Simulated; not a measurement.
Cr IV, 21 electrons, occupied as [Ar] 3d3 (the NIST ground configuration).

Calculated with a radial shooting solver on a logarithmic mesh with Libxc functionals: non-relativistic Kohn-Sham, OLYP, spin-unpolarised, spherical densities, point nucleus.

Energy parts (Ry):
| part | energy |
|---|---|
| total | -2084.98876 |
| kinetic | 2083.41397 |
| electron-nucleus | -4893.77606 |
| Hartree | 820.74629 |
| exchange-correlation | -95.37296 |

Orbitals (lengths in bohr, moments of r in powers of bohr; <r^-3> diverges for s and p1/2):
[
 {"orbital": "1s", "occ.": "2", "eigenvalue (Ry)": "-431.6860", "<r^-3>": "-", "<r>": "0.06420", "<1/r>": "23.52"},
 {"orbital": "2s", "occ.": "2", "eigenvalue (Ry)": "-51.43079", "<r^-3>": "-", "<r>": "0.2957", "<1/r>": "4.984"},
 {"orbital": "2p", "occ.": "6", "eigenvalue (Ry)": "-44.16607", "<r^-3>": "351.0", "<r>": "0.2607", "<1/r>": "4.926"},
 {"orbital": "3s", "occ.": "2", "eigenvalue (Ry)": "-8.21170", "<r^-3>": "-", "<r>": "0.8939", "<1/r>": "1.572"},
 {"orbital": "3p", "occ.": "6", "eigenvalue (Ry)": "-6.16069", "<r^-3>": "43.53", "<r>": "0.9384", "<1/r>": "1.457"},
 {"orbital": "3d", "occ.": "3", "eigenvalue (Ry)": "-2.90148", "<r^-3>": "4.007", "<r>": "1.101", "<1/r>": "1.171"},
 {"orbital": "4s", "occ.": "0", "eigenvalue (Ry)": "-2.15324", "<r^-3>": "-", "<r>": "2.489", "<1/r>": "0.5261"},
 {"orbital": "4p", "occ.": "0", "eigenvalue (Ry)": "-1.71920", "<r^-3>": "5.115", "<r>": "2.796", "<1/r>": "0.4640"}
]

The highest occupied level is 3d at -39.477 eV. Summed over all electrons, <r^2> = 13.30 bohr^2, which gives a Langevin (diamagnetic) susceptibility term of -10.5 x 10^-6 cm^3/mol. The electron density at the nucleus is 9314 e/bohr^3. The density falls to 0.001 e/bohr^3 at r = 2.80 bohr. Virial ratio -V/T = 2.00076. For comparison, the ionisation energy in NIST's Atomic Spectra Database is 49.16 eV (semi-empirical). In exact Kohn-Sham theory the highest level is minus the ionisation energy, but local and semilocal functionals leave it too shallow, through self-interaction and a potential that decays too fast; potentials with the right tail come closer.

Beside tabulated values, note that spin-unpolarised runs miss the spin-polarisation part of the exchange energy of open shells.

Time and hardware: the calculation behind this took 0.07 s (wall time) on one thread (processor not recorded).
